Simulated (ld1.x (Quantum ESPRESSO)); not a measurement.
Building the RRKJ potential for Po (Z = 84) (revPBE, scalar-relativistic).

polonium (Po), norm-conserving RRKJ (Kleinman–Bylander form), made with ld1.x (Quantum ESPRESSO) 7.5 (revPBE, scalar-relativistic). Core [Xe] 4f14, reference 5d10 6s2 6p3 (charge +1). Waves: 6p (bound): rc 1.78 bohr; 5d (bound): rc 0.90 bohr; 6s (bound): rc 1.34 bohr. Local part: the s channel. Core correction: none.

Poles of the logarithmic derivatives, all-electron (AE) and pseudo (PS). s: poles at 2.5 (AE) and -0.6, 4.3 (PS) Ry. p: poles at no energy (AE) and no energy (PS) Ry. d: poles at -2.4 (AE) and -2.4 (PS) Ry. Test radius 1.94 bohr.

* Cutoffs needed: 180 Ry and 300 Ry (the cutoffs (Ry, on a coarse ladder) from which the occupation-weighted sum of valence levels, in a spherical-Bessel basis at the reference potential, stays within 10 and 1 mRy of its value at 400 Ry)
* Ghost test: ghost state, extra bound levels that the all-electron valence spectrum of the same l lacks: p at -1250.6 eV; a true bound ghost makes a file unfit for plane-wave use (spherical-Bessel basis up to 400 Ry, 20 bohr box)
* Largest excitation error: +99 meV (all-electron minus pseudo) for 5d10 6s2 6p0, out of 7 test configurations

Timing: the calculation behind this needed 2.4 s of wall time on one thread (processor not recorded).
